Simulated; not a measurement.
Single points on C₁₂H₁₀N₂NbO₂⁺, that is NbCp2(NCO)2 with one electron fewer.

```yaml
crystal:
  periodic: [false, false, false]
  atoms:
    - {symbol: Nb, position_ang: [0.062885, 0.003774, 0.001580]}
    - {symbol: C, position_ang: [-1.834455, 0.083064, 1.459609]}
    - {symbol: C, position_ang: [-0.934211, 1.112307, 1.878851]}
    - {symbol: C, position_ang: [0.234723, 0.465555, 2.401306]}
    - {symbol: C, position_ang: [0.053468, -0.937224, 2.301220]}
    - {symbol: C, position_ang: [-1.213027, -1.189474, 1.697702]}
    - {symbol: H, position_ang: [-2.844606, 0.243266, 1.067443]}
    - {symbol: H, position_ang: [-1.109694, 2.193811, 1.840674]}
    - {symbol: H, position_ang: [1.135810, 0.969313, 2.767953]}
    - {symbol: H, position_ang: [0.796492, -1.696894, 2.567965]}
    - {symbol: H, position_ang: [-1.640604, -2.176251, 1.481607]}
    - {symbol: C, position_ang: [-1.833607, -0.295000, -1.443932]}
    - {symbol: C, position_ang: [-0.800394, -1.173490, -1.894883]}
    - {symbol: C, position_ang: [0.264917, -0.351186, -2.398048]}
    - {symbol: C, position_ang: [-0.116872, 1.010354, -2.259688]}
    - {symbol: C, position_ang: [-1.401428, 1.059729, -1.649054]}
    - {symbol: H, position_ang: [-2.806106, -0.608049, -1.048362]}
    - {symbol: H, position_ang: [-0.820188, -2.269423, -1.885335]}
    - {symbol: H, position_ang: [1.225983, -0.710157, -2.782678]}
    - {symbol: H, position_ang: [0.507889, 1.876397, -2.505299]}
    - {symbol: H, position_ang: [-1.963042, 1.968086, -1.397737]}
    - {symbol: N, position_ang: [1.495349, 1.468071, 0.026851]}
    - {symbol: C, position_ang: [2.459319, 2.201174, 0.044614]}
    - {symbol: O, position_ang: [3.387734, 2.951388, 0.063056]}
    - {symbol: N, position_ang: [1.592245, -1.357294, -0.044512]}
    - {symbol: C, position_ang: [2.575042, -2.061398, -0.113382]}
    - {symbol: O, position_ang: [3.526349, -2.780430, -0.177550]}
basis:
  gaussian: {orbitals: def2-SVP, initial_orbitals: start.molden}
total_charge: 1
hamiltonian: {xc: {name: LC-wPBE, parameters: {omega: 0.1/bohr}}}
scf: {omitted_lower_state_checks: [starts]}
output: {orbitals: {seedname: orbitals}}
```

The file start.molden holds the orbitals of an earlier run on this structure, at another level or in another basis.

```sh
$ dft run in.yaml --threads 2 --pin off --events-out ev --progress --plain --max-ram 32768MiB --backend cuda --devices 0, --max-vram 18GiB
```

Output, abridged:

```
Functional definition: LC-wPBE
  name "LC-wPBE"
  cite "Vydrov & Scuseria, J. Chem. Phys. 125, 234109 (2006) doi:10.1063/1.2409292"
  cite "Heyd & Scuseria, J. Chem. Phys. 120, 7274 (2004) doi:10.1063/1.1668634"
  cite "Ernzerhof & Perdew, J. Chem. Phys. 109, 3313 (1998) doi:10.1063/1.476928"
  cite "Perdew, Burke & Ernzerhof, Phys. Rev. Lett. 77, 3865 (1996) doi:10.1103/PhysRevLett.77.3865"
  parent pbe
  parameter omega = 0.4/bohr
  exchange = pbe_x_sr(omega) + exact_x_lr(omega)
  correlation = pbe_c
  with omega = 0.1/bohr from the input
these checks for a lower state are left out or cut short: starts
3383 factors; their error is unknown
179 factors; integrals over basis functions are off by at most 1.9e-7 eV
mean field evaluation 1: about -21195.0572 eV, gradient 1.5e1 eV
mean field evaluation 2: about -21195.6556 eV, gradient 4.5e-1 eV
mean field evaluation 4: about -21195.4849 eV, gradient 2.2e-3 eV
mean field -21195.48490104 eV, -778.9197032975 hartree, gradient 2.4e-5 eV, S^2 0.000000; 0 other end points of the search recorded, 0 dependent functions left out
reference -21195.48490126 eV, -778.9197033056 hartree; 62, 62 occupied and 243, 243 virtual orbitals, 3383 factors
Total energy: -21195.48490126 eV, -778.9197033056 hartree
Checks for a lower state left out: starts
```

It took 5.5 s on 2 threads of AMD EPYC 7R13 on a shared host and a share (18 GiB) of an NVIDIA H100 80GB HBM3, peak host memory 1 GiB.

As the first input, with `gaussian: {orbitals: def2-TZVP, fitting: {mean_field: def2-universal-jkfit}, initial_orbitals: start.molden}`, `hamiltonian: {xc: {name: LC-wPBE}}` (abridged; 11 s):

```
Functional definition: LC-wPBE
mean field -21221.71550917 eV, -779.8836603667 hartree, gradient 1.8e-5 eV, S^2 0.000000
Total energy: -21221.71550918 eV, -779.8836603671 hartree
Checks for a lower state left out: starts
```

As the first input, with `gaussian: {orbitals: def2-TZVP, fitting: {mean_field: def2-universal-jkfit}, initial_orbitals: start.molden}`, `hamiltonian: {xc: pbe, dispersion: d4}` (abridged; 6 s):

```
Functional definition: PBE
mean field -21213.49257456 eV, -779.5814730935 hartree, gradient 9.8e-6 eV, S^2 0.000000
Total energy: -21214.50148283 eV, -779.6185497884 hartree
Checks for a lower state left out: starts
```

The first input with `hamiltonian: {xc: {name: LC-wPBE, parameters: {omega: 0.3/bohr}}}` (abridged; 9 s):

```
Functional definition: LC-wPBE
mean field -21199.22916592 eV, -779.0573024940 hartree, gradient 2.3e-5 eV, S^2 0.000000
Total energy: -21199.22916594 eV, -779.0573024948 hartree
Checks for a lower state left out: starts
```

The first input with `hamiltonian: {xc: {name: LC-wPBE, parameters: {omega: 0.15/bohr}}}` (abridged; 6.5 s):

```
Functional definition: LC-wPBE
mean field -21196.54163980 eV, -778.9585377308 hartree, gradient 2.8e-5 eV, S^2 0.000000
Total energy: -21196.54163989 eV, -778.9585377341 hartree
Checks for a lower state left out: starts
```

Geometry: PBE-D4/def2-SVP, that of the neutral doublet.

In the def2 sets Nb takes a core potential; there is no spin–orbit coupling. LC-ωPBE has ω = 0.4 bohr⁻¹. Single mean-field runs in def2-TZVP are fitted with def2-universal-jkfit.
